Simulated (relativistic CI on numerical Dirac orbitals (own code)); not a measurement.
# What each ingredient does to the levels of Th84+

Base calculation: Dirac-Coulomb-Breit CI, orbitals from a KLI potential per configuration, model QED, unscaled Slater integrals.

Configurations in the expansion (outside the closed core 1s2): 2s2 2p2, 2s 2p3, 2p4, 2s2 2p 3s, 2p3 3s, 2s2 2p 3p, 2p3 3p, 2s2 2p 3d, 2p3 3d, 2s 2p2 3s, 2s 2p2 3p, 2s 2p2 3d, 2s2 2p 4s, 2s2 2p 4p, 2s2 2p 4d, 2s2 2p 4f. Levels of other configurations are missing.

The lowest level and the first level of each name with at least 55 % of one term (blank where a level has no safe partner in the second run):

```csv
Level,Base (eV),Shift (eV)
2s2 2p2 3P_0,0.0,0.0
2s2 2p2 3P_1,3581.8,+0.2
2s2 2p2 1D_2,3598.9,+0.2
2s2 2p2 3P_2,7226.5,+0.3
2s2 2p2 1S_0,7311.3,+0.3
2s 2p3 3D°_3,7603.5,+0.5
2s 2p3 3P°_0,7697.7,+0.5
2s 2p3 1D°_2,7732.7,+0.5
2s 2p3 3P°_1,7739.2,+0.5
2p4 3P_2,8183.8,+1.1
2p4 1S_0,8270.9,+1.1
2p4 3P_1,11795.3,+0.9
2p4 1D_2,11812.6,+0.9
2p4 3P_0,15484.5,+0.8
```

At this charge energies of transitions that change n are usually good to better than 1 %, and those within a shell (Δn = 0) to a few per cent.

(1) One thing was changed in a second run, which moved the levels as shown. Which?
A. QED terms removed
B. one mean potential for all configurations
C. P86 correlation estimate
D. configuration mixing switched off
E. Breit term removed

Answers

(1) B. One mean potential for all configurations. One potential for all configurations removes the relaxation of the orbitals, which moves whole configurations and changes the integrals a little.

LS names give the leading component of a level, which can be under half, so a name can repeat, a term be missing and a line seem to break the LS rules.

Timing: of two timed runs behind this, the shorter needed 0.77 s of wall time and the longer 0.88 s, on one thread (processor not recorded).
